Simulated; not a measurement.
Species: K VII. Configuration: [Ne] 3s2 3p1 (the NIST ground configuration).

Calculated with a radial shooting solver on a logarithmic mesh with Libxc functionals: Dirac Kohn-Sham, exchange-only LDA, spin-unpolarised, spherical densities, finite nucleus; open shells fill j = l - 1/2 first; Fermi nuclear charge, rms radius 3.4349 fm.

Energy parts (Ry):
part                   energy
total             -1174.90913
kinetic            1184.48691
electron-nucleus  -2699.74551
Hartree             395.29959
exchange            -54.95011

Orbitals (lengths in bohr, moments of r in powers of bohr; r(max) is where P^2 peaks; r(90%) holds 90 % of the orbital's charge):
1s1/2: occ. 2; eigenvalue (Ry) -266.4093; r(90%) 0.145; r(max) 0.05314; <1/r> 18.67
2s1/2: occ. 2; eigenvalue (Ry) -33.81118; r(90%) 0.603; r(max) 0.3181; <1/r> 3.816
2p1/2: occ. 2; eigenvalue (Ry) -28.70322; r(90%) 0.573; r(max) 0.2599; <1/r> 3.747
2p3/2: occ. 4; eigenvalue (Ry) -28.48779; r(90%) 0.576; r(max) 0.2619; <1/r> 3.711
3s1/2: occ. 2; eigenvalue (Ry) -9.15744; r(90%) 1.63; r(max) 1.005; <1/r> 1.269
3p1/2: occ. 1; eigenvalue (Ry) -7.81280; r(90%) 1.72; r(max) 1.028; <1/r> 1.191
3p3/2: occ. 0; eigenvalue (Ry) -7.78088; r(90%) 1.73; r(max) 1.032; <1/r> 1.185
3d3/2: occ. 0; eigenvalue (Ry) -5.79819; r(90%) 1.86; r(max) 0.9894; <1/r> 1.011
3d5/2: occ. 0; eigenvalue (Ry) -5.79486; r(90%) 1.86; r(max) 0.9902; <1/r> 1.010
4s1/2: occ. 0; eigenvalue (Ry) -3.96485; r(90%) 3.32; r(max) 2.272; <1/r> 0.6024
4p1/2: occ. 0; eigenvalue (Ry) -3.50642; r(90%) 3.55; r(max) 2.414; <1/r> 0.5665
4p3/2: occ. 0; eigenvalue (Ry) -3.49659; r(90%) 3.56; r(max) 2.422; <1/r> 0.5643
4f5/2: occ. 0; eigenvalue (Ry) -2.52303; r(90%) 3.76; r(max) 2.225; <1/r> 0.4472
4f7/2: occ. 0; eigenvalue (Ry) -2.52282; r(90%) 3.76; r(max) 2.226; <1/r> 0.4471

The highest occupied level is 3p1/2 at -106.30 eV. The density falls to 0.001 e/bohr^3 at r = 2.41 bohr.

Time and hardware: the run behind this took 0.09 s of wall time on one thread (processor not recorded).
